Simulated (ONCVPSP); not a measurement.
Logarithmic derivatives: gallium, ONCV

- Element: gallium
- Generator: ONCVPSP 4.0.1
- Type: optimised norm-conserving Vanderbilt (ONCV)
- Functional: LDA (Perdew-Zunger)
- Relativity: scalar-relativistic
- Frozen core: [Ne]
- Valence charge: 21
- Reference configuration: 3s2 3p6 3d10 4s2 4p1
- Partial waves: 3s+4s: rc 1.25 bohr, ncon 4, nbas 7, qcut 8.2 1/bohr, 2 projectors; 3p+4p: rc 1.05 bohr, ncon 3, nbas 6, qcut 11.1 1/bohr, 2 projectors; 3d: rc 0.75 bohr, ncon 3, nbas 7, qcut 18.7 1/bohr, 2 projectors, debl 0.7 Ha
- Local potential: polynomial inside 0.50 bohr (lpopt 5, dvloc0 -1 Ha)
- Core correction: polynomial model core, fcfact 0.2

In the d channel the program set the typed energies aside and used -0.713, 0.250 Ha.

The phase is arctan(r·R′/R) of the radial function R(r), unwrapped; energies in Ha, scanned from -7 to 5 Ha. A pole is an energy at which the radial function vanishes at the test radius. The pseudo phase is shifted by a multiple of π to meet the all-electron one at the reference energy, and phase errors are pseudo minus all-electron; the curves can meet again beyond the range given. Levels narrower than the energy grid can be missing from the lists of poles.

```
channel  radius (bohr)  reference energy (Ha)  poles, all-electron  poles, pseudo  unbroken range about the reference energy with phases within 0.05 rad  phase error 1 Ha above the reference energy (rad)
      s           1.27                  -0.34                -5.07          -5.07                                                        the whole range                                             -0.001
      p           1.06                  -0.10                -2.35          -2.35                                                        the whole range                                             +0.000
      d           0.76                  -0.71                 4.14           4.14                                                        the whole range                                             -0.000
```

Phases in the s channel:

```tsv
E (Ha)	all-electron	pseudo
-6.96	1.097	1.097
-6.64	1.002	1.002
-6.32	0.804	0.804
-6.00	0.222	0.222
-5.68	-0.921	-0.921
-5.36	-1.405	-1.405
-5.04	-1.581	-1.581
-4.72	-1.672	-1.672
-4.40	-1.732	-1.732
-4.08	-1.777	-1.777
-3.76	-1.815	-1.815
-3.44	-1.850	-1.850
-3.12	-1.884	-1.884
-2.80	-1.919	-1.919
-2.48	-1.957	-1.957
-2.16	-1.999	-1.999
-1.84	-2.047	-2.047
-1.52	-2.103	-2.103
-1.20	-2.171	-2.172
-0.88	-2.256	-2.256
-0.56	-2.363	-2.363
-0.24	-2.500	-2.500
0.08	-2.676	-2.676
0.40	-2.896	-2.897
0.72	-3.152	-3.153
1.04	-3.416	-3.417
1.36	-3.655	-3.659
1.68	-3.853	-3.857
2.00	-4.009	-4.013
2.32	-4.129	-4.134
2.64	-4.222	-4.228
2.96	-4.296	-4.302
3.28	-4.356	-4.363
3.60	-4.404	-4.412
3.92	-4.445	-4.454
4.24	-4.479	-4.489
4.56	-4.509	-4.521
4.88	-4.535	-4.548
```

Timing: the ONCVPSP run behind this needed 3.7 s on one thread (processor not recorded).
